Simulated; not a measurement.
The aim was a calculation of BF, singlet, geometry from GFN2-xTB with HF/cc-pVDZ.

The input:
Input:
```yaml
crystal:
  periodic: [false, false, false]
  atoms:
    - {symbol: B, position_ang: [-0.00000000, -0.00000000, -0.79987693]}
    - {symbol: F, position_ang: [0.00000000, 0.00000000, 0.44437607]}
basis:
  gaussian:
    orbitals: cc-pVDZ
hamiltonian:
  xc: hf
magnetization: {spin_polarized: true, initial_magnetization: 2}
```

Output, abridged:

```
Functional definition: HF
262 factors; integrals over basis functions are off by at most 4.5e-4 eV
mean field evaluation 1: about -3372.6460 eV, gradient 1.4e1 eV
mean field evaluation 2: about -3372.6486 eV, gradient 1.4e1 eV
mean field evaluation 4: about -3374.2899 eV, gradient 3.2e0 eV
mean field evaluation 8: about -3374.4231 eV, gradient 1.4e-1 eV
mean field evaluation 16: about -3374.2899 eV, gradient 3.2e0 eV
mean field -3374.42343041 eV, -124.0077738012 hartree, gradient 1.1e-5 eV, S^2 2.003496; 0 other end points of the search recorded, 0 dependent functions left out
reference -3374.42343041 eV, -124.0077738012 hartree; 8, 6 occupied and 20, 22 virtual orbitals, 262 factors
Total energy: -3374.42343041 eV, -124.0077738012 hartree
```

Task: Why isn't this the intended calculation, and what should change?

Result: 2 unpaired electrons were typed, another state of the same parity. The run ends without an error, but with the wrong result: -124.00777 Eh against -124.10682 Eh for the correct input (62.15 kcal/mol). Signs: <S^2> 2.00 in place of 0.00. Mend: 0.
```diff
   xc: hf
-magnetization: {spin_polarized: true, initial_magnetization: 2}
```
